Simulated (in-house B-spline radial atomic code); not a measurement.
Response and correlation of Rg75+

Closed shell [Ar] 3d10 4s2 4p6. Computed with an all-electron radial atomic-structure program (B-spline basis): Dirac-Hartree-Fock, relativistic RPA (time-dependent Dirac-Hartree-Fock) for the response and second-order many-body perturbation theory for correlation, no-pair Dirac-Coulomb Hamiltonian, finite nucleus.

The configuration is carried over from the isoelectronic series.

Command:
```bash
python run_mb.py task.json out
```
Settings (nuclear radius in fm, box in bohr, cutoff in hartree):
```
basis_form          2
Z                   111
core_configuration  [Ar] 3d10 4s2 4p6
rms_radius          6.05221
mass_number         282
speed_of_light      137.036
box_radius          1.408
lmax                7
intervals           54
virtual_cutoff      308025.0
```

Run time, properties included: 6.7 s on 1 thread of Intel(R) Xeon(R) 6975P-C, with other jobs on the host.

| multipole (bohr³, bohr⁵, bohr⁷) | uncoupled | coupled RPA |
| --- | --- | --- |
| dipole | 0.0064354 | 0.00606 |
| quadrupole | 0.00019474 | ? |
| octupole | 2.0183e-05 | 2.3141e-05 |

Question: What is the coupled quadrupole polarisability?

Answer: 0.00020053 atomic units, +3 % against the uncoupled value.

Question: Which subshells carry the dipole polarisability?

Answer: 4p3/2 84.7 %, 4p1/2 12.2 %, 3d5/2 1.4 %.

Question: What does the dipole shielding factor come to?

Answer: The dipole shielding factor is 0.326, against the exact N/Z = 36/111 = 0.324 of the non-relativistic theorem.

Dipole polarisability at imaginary frequency:

```json
{"u (Eh)": "0", "α(iu) (bohr³)": "0.00606"}
{"u (Eh)": "33.1", "α(iu) (bohr³)": "0.002221"}
{"u (Eh)": "99.4", "α(iu) (bohr³)": "0.0007127"}
{"u (Eh)": "199", "α(iu) (bohr³)": "0.0003196"}
{"u (Eh)": "331", "α(iu) (bohr³)": "0.0001619"}
{"u (Eh)": "663", "α(iu) (bohr³)": "5.404e-05"}
{"u (Eh)": "1330", "α(iu) (bohr³)": "1.575e-05"}
{"u (Eh)": "3310", "α(iu) (bohr³)": "2.825e-06"}
```

Question: What dispersion coefficients follow for two such ions (the dispersion part alone)?

Answer: C6 = (3/π)∫α(iu)²du = 0.0006989 hartree·bohr⁶ and C8 = 0.0001644 hartree·bohr⁸.

Lowest J = 1 odd-parity excitations:

```csv
energy (eV),oscillator strength,leading channel,weight
301.64,0.0427,4p3/2 → d3/2,0.99
499.33,1.38,4p3/2 → d5/2,0.986
1220.8,1.84,4p1/2 → d3/2,0.999
1906.2,0.986,4p3/2 → s1/2,1.0
2571,0.111,4p3/2 → d3/2,0.997
2648.2,1.02,4p3/2 → d5/2,0.997
2798.3,0.116,4p1/2 → s1/2,0.998
3143.6,0.252,4s1/2 → p1/2,0.998
```

Second-order correlation energy by the highest angular momentum of the excited pair (hartree): s -0.05653, p -0.3207, d -0.8137, f -0.8459, g -0.2636, h -0.109, i -0.04863, k -0.02427.

Question: What is the second-order correlation energy at the partial-wave limit?

Answer: The listed waves sum to -2.4823 hartree; extrapolating the increments as (l + 1/2)⁻⁴ gives -2.5319 hartree, -1.91 eV per electron.
